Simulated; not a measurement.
`C/C(Br)=C\F` and `BN/C(C)=C\F` differ in one atom or group (the configuration at the double bond changes too).

PBE0-D4/def2-TZVP geometries, multiplicity 1. Each molecule was computed in one conformer, which needn't be the lowest.

Scalar relativity is left out up to krypton.

| property | `C/C(Br)=C\F` |
| --- | --- |
| HOMO–LUMO gap (PBE0/def2-TZVPP) / eV | 7.11 |
| HOMO energy (PBE0/def2-TZVPP) / eV | -7.10 |
| HOMO–LUMO gap (ωB97M-V/def2-TZVPP) / eV | 11.40 |
| size of the dipole moment (B3LYP/def2-TZVPP) / D | 0.51 |
| LUMO energy (PBE/def2-TZVPP) / eV | -1.04 |
| HOMO–LUMO gap (PBE/def2-TZVPP) / eV | 4.84 |

What does the change do to each property? (Best estimate.)

The calculation gave: 
| property | `BN/C(C)=C\F` | shift |
| --- | --- | --- |
| HOMO–LUMO gap (PBE0/def2-TZVPP) / eV | 6.05 | -1.06 |
| HOMO energy (PBE0/def2-TZVPP) / eV | -6.63 | 0.47 |
| HOMO–LUMO gap (ωB97M-V/def2-TZVPP) / eV | 10.06 | -1.34 |
| size of the dipole moment (B3LYP/def2-TZVPP) / D | 1.47 | 0.96 |
| LUMO energy (PBE/def2-TZVPP) / eV | -1.49 | -0.45 |
| HOMO–LUMO gap (PBE/def2-TZVPP) / eV | 4.06 | -0.78 |

With PBE0 the HOMO rises by 0.47 eV and the LUMO falls by 0.58 eV, so the gap narrows by about 1.05 eV. PBE moves the HOMO by 0.34 eV and ωB97M-V by 0.49 eV. Dipoles are sizes alone; their direction can turn.

B3LYP here is the variant with VWN-RPA as its local correlation; programs differ in this.

Spin–orbit coupling is left out; it splits and shifts lone-pair levels of the heavy atoms by tenths of an eV.

Positive LUMOs are unbound, so they and the gaps depend on the basis.

Wall-clock times of runs on species here (9 to 13 atoms): PBE0-D4/def2-TZVPP single point (2 runs), 2.8 to 2.9 s each; B97M-V/def2-TZVPP single point, 10 s; wB97M-V/def2-TZVPP single point (2 runs), 11 s each; PBE0-D4/def2-TZVP relaxation (2 runs), 24 to 25 s each; PBE0-D4/def2-TZVP vibrational analysis, 2.5 min. They ran on 4 threads of Arm Neoverse V1 or Arm Neoverse V2 (where recorded). Some hosts were shared, and the program was a development build.
